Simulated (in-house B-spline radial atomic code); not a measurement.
**Ionising the mendelevium ion Md⁶⁺ with different functionals**

Computed with a B-spline radial code for spherical atoms: four-component Dirac-Coulomb Hamiltonian, Fermi nucleus of rms radius 5.89206 fm, spin-restricted, spherical fractional occupations for the functionals. The ionisation energy is the difference of two self-consistent energies, [Rn] 5f9 → [Rn] 5f8, without Breit or QED terms; ε is the level of the shell that loses the electron (mean over j). The electron is taken from both j subshells in proportion to 2j + 1, so the result is a j average, not the step between ground levels.

Hybrids are left out here: with spherical fractional occupations of an open shell their exact exchange keeps a self-interaction that integer-occupation calculations don't have.

```json
{"method": "LDA VWN5", "rung": "LDA", "ΔSCF (eV)": "100.19", "-ε(5f) (eV)": "90.10"}
{"method": "relativistic LDA", "rung": "LDA", "ΔSCF (eV)": "100.44", "-ε(5f) (eV)": "90.34"}
{"method": "LDA PW92", "rung": "LDA", "ΔSCF (eV)": "100.18", "-ε(5f) (eV)": "90.09"}
{"method": "LDA exchange-only", "rung": "LDA", "ΔSCF (eV)": "98.18", "-ε(5f) (eV)": "88.12"}
{"method": "PBE", "rung": "GGA", "ΔSCF (eV)": "99.93", "-ε(5f) (eV)": "89.84"}
{"method": "PBEsol", "rung": "GGA", "ΔSCF (eV)": "99.96", "-ε(5f) (eV)": "89.87"}
{"method": "BLYP", "rung": "GGA", "ΔSCF (eV)": "99.61", "-ε(5f) (eV)": "89.54"}
{"method": "RPBE", "rung": "GGA", "ΔSCF (eV)": "99.89", "-ε(5f) (eV)": "89.80"}
{"method": "PW91", "rung": "GGA", "ΔSCF (eV)": "100.01", "-ε(5f) (eV)": "89.92"}
{"method": "BP86", "rung": "GGA", "ΔSCF (eV)": "100.01", "-ε(5f) (eV)": "89.92"}
{"method": "AM05", "rung": "GGA", "ΔSCF (eV)": "100.00", "-ε(5f) (eV)": "89.91"}
{"method": "OLYP", "rung": "GGA", "ΔSCF (eV)": "100.59", "-ε(5f) (eV)": "90.45"}
```

(1) How do they compare with the NIST value?

Results:

(1) NIST lists 96 eV ± 2 (tabulated theory, ground level to ground level). Errors run from +2.18 to +4.59 eV. The correlated functionals all miss on the same side by more than they spread, so the cause is common to them (Breit-QED terms, spin polarisation, the choice among j levels, multiplet and fine-structure energies, or a listed next ion that isn't the cheapest removal here) and closeness doesn't rank the functionals.

Run times: 12 timed runs behind this took 2.3 to 2.7 s of wall time each (median 2.4 s), on one thread (processor not recorded).
